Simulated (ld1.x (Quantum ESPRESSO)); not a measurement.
**Cm: RRKJ pseudisation with PBEsol, scalar-relativistic reference atom.**

```json
{"Element": "curium", "Generator": "ld1.x (Quantum ESPRESSO) 7.5", "Type": "norm-conserving RRKJ (Kleinman–Bylander form)", "Functional": "PBEsol", "Relativity": "scalar-relativistic", "Frozen core": "[Xe] 4f14 5d10", "Valence charge": "18", "Reference configuration": "5f7 6s2 6p6 6d1 7s2 7p0", "Partial waves": "6p (bound): rc 2.85 bohr; 6d (bound): rc 4.10 bohr; 5f (bound): rc 1.40 bohr; 6s (bound): rc 1.50 bohr", "Local potential": "the s channel", "Core correction": "Bessel-smoothed model core, default radius (core density twice the valence density)", "rho0": "0.005"}
```

Occupied shells without a wave of their own: 7s. They enter only through the test configuration that unscreens the potential, and ld1.x also counts them in the model core charge.

Poles of the logarithmic derivatives, all-electron (AE) and pseudo (PS). s: poles at 0.1, 3.0 (AE) and 0.1, 2.9 (PS) Ry. p: poles at 0.9, 4.1 (AE) and 0.8, 3.8 (PS) Ry. d: poles at 0.0, 2.2 (AE) and 0.0, 2.5 (PS) Ry. f: poles at -0.5, 1.6, 4.3 (AE) and -0.5, 1.6, 4.4 (PS) Ry. Test radius 4.45 bohr.

* Cutoffs needed: 100 Ry and 140 Ry (the cutoffs (Ry, on a coarse ladder) from which the occupation-weighted sum of valence levels, in a spherical-Bessel basis at the reference potential, stays within 10 and 1 mRy of its value at 400 Ry)
* Ghost test: no extra level below or beside the all-electron valence levels (p, d, f, s tested) (spherical-Bessel basis up to 400 Ry, 20 bohr box)
* Largest excitation error: -1345 meV (all-electron minus pseudo) for 5f7 6s2 6p6 6d0 7s0 7p0, out of 7 test configurations

ld1.x takes every shell without a wave as core, so the model core holds the 7s electrons as well and exchange and correlation see them twice. This cancels in the reference configuration, but the file is broken for other ones, and its errors say nothing about a proper core correction.

The run behind this took 2.2 s on one thread (processor not recorded).
